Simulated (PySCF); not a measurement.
C₆H₁₃NOSi.
SMILES with atom numbers: `[CH3:1][CH2:2][NH:3][C:4](=[O:5])[C@@H:6]1[CH2:7][CH2:8][SiH2:9]1`

Structure used (GFN2-xTB), in Å, numbered top down from 1:
```
atom  x, y, z in Å
C1    -3.2589   -0.6367    0.5631
C2    -2.6431    0.5073   -0.2369
N3    -1.2811    0.7693    0.1676
C4    -0.2120    0.4783   -0.6212
O5    -0.3382    0.1111   -1.7735
C6     1.1083    0.6040    0.0676
C7     2.3164    0.7195   -0.8809
C8     3.1987   -0.4381   -0.3675
Si9    1.7800   -1.0804    0.7307
H10   -4.2690   -0.8341    0.2148
H11   -2.6653   -1.5398    0.4420
H12   -3.2997   -0.3867    1.6219
H13   -2.5996    0.2507   -1.2978
H14   -3.2419    1.4169   -0.1156
H15   -1.1261    1.0014    1.1358
H16    1.0741    1.3981    0.8133
H17    1.9839    0.5404   -1.9028
H18    2.8052    1.6921   -0.8392
H19    4.0667   -0.0796    0.1837
H20    3.5635   -1.0925   -1.1554
H21    1.9774   -1.1255    2.1820
H22    1.0503   -2.2563    0.2660
```

NICS = −σ at a ghost point: NICS(0) at the centroid of the ring atoms, NICS(1) 1 Å to either side along the normal of their mean plane, zz for the tensor component along that normal. Level: GIAO PBE0/pcSseg-1 (PySCF, non-relativistic, gas phase) on the GFN2-xTB geometry, one conformer.

Ring bond lengths (Å), with Mayer bond orders in brackets: C6–C7 1.540 (0.99), C7–C8 1.543 (1.00), C8–Si9 1.906 (0.95), Si9–C6 1.931 (0.84).

Question: Give the NICS values of each ring in ppm.

Answer: 
```tsv
ring	type	NICS(0)	NICS(1), two faces	NICS(1)zz, two faces	rms pucker (Å)	centre to ring atoms, mean (Å)
C6–C7–C8–Si9	4-membered ring with Si; formal bonds all single	0.7	-0.3 / -0.5	6.5 / 5.3	0.06	1.22
```

Question: What do they say, and how far can they be read as aromaticity?

Answer: 
- C6–C7–C8–Si9: mean NICS(1)zz 5.9 ppm, deshielded. C6, C7, C8, Si9 have four or more neighbours, and the NICS criterion for π rings isn't applied.

Question: At the first NICS(1) probe listed for ring C6–C7–C8–Si9, 1 Å off the ring, what do the in-plane components average?

Answer: The isotropic value is a third of the trace: (3 × -0.3 − (6.5))/2 = -3.7 ppm.

Question: What are the shieldings of the ring atoms and their hydrogens in the same run (means over atoms taken as equivalent)?

Answer: 
```
atoms                  environment  σ isotropic (ppm)
   C6  sp3 carbon bound to silicon              152.5
   C7    four-membered-ring carbon              164.5
   C8  sp3 carbon bound to silicon              180.1
  Si9                 SiH2 silicon              373.0
  H16             methine hydrogen              29.28
  H17           methylene hydrogen              28.19
  H18           methylene hydrogen              29.51
  H19           methylene hydrogen              30.20
  H20           methylene hydrogen              30.32
  H21                Si–H hydrogen              26.79
  H22                Si–H hydrogen              27.02
```

The PBE0/pcSseg-1 NMR shielding run behind this (22 atoms in its input) took 54 s of wall time on one thread of Arm Neoverse V1, with a peak memory of 1.1 GiB. The machine was shared with other jobs, which can slow a run.
